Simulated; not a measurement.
input.yaml

```yaml
crystal:
  periodic: [false, false, false]
  atoms:
    - { symbol: Ge, position_ang: [0.0, 0.0, 0.0] }
    - { symbol: H, position_ang: [0.9646, 0.0, 1.4601] }
    - { symbol: F, position_ang: [1.8114, 0.0, 0.5034] }
    - { symbol: H, position_ang: [-0.73, 1.2648, -0.5162] }
    - { symbol: Cl, position_ang: [-1.0456, -1.8115, -0.7393] }
basis:
  gaussian: { orbitals: def2-TZVP }
hamiltonian:
  xc: b3lyp
  dispersion: d4
relax:
  f_tol: 0.15
  max_steps: 25
  restrain:
    - { distance: [1, 2], at: 0.92, k: 30.0 }
    - { distance: [0, 1], at: 2.75, k: 30.0 }
    - { distance: [0, 2], at: 2.88, k: 30.0 }
output:
  orbitals: {}
```

Launched with:

```bash
$ dft run input.yaml --threads 4 --pin off --max-ram 5120MiB --backend cpu --events-out ev --progress --plain --runs-dir out
```

Hardware: 4 threads of Arm Neoverse V2, on a shared host.

Roughly how long does this run take, and how much memory?

13 s, with a peak of 0.25 GiB, for 12 ionic steps.
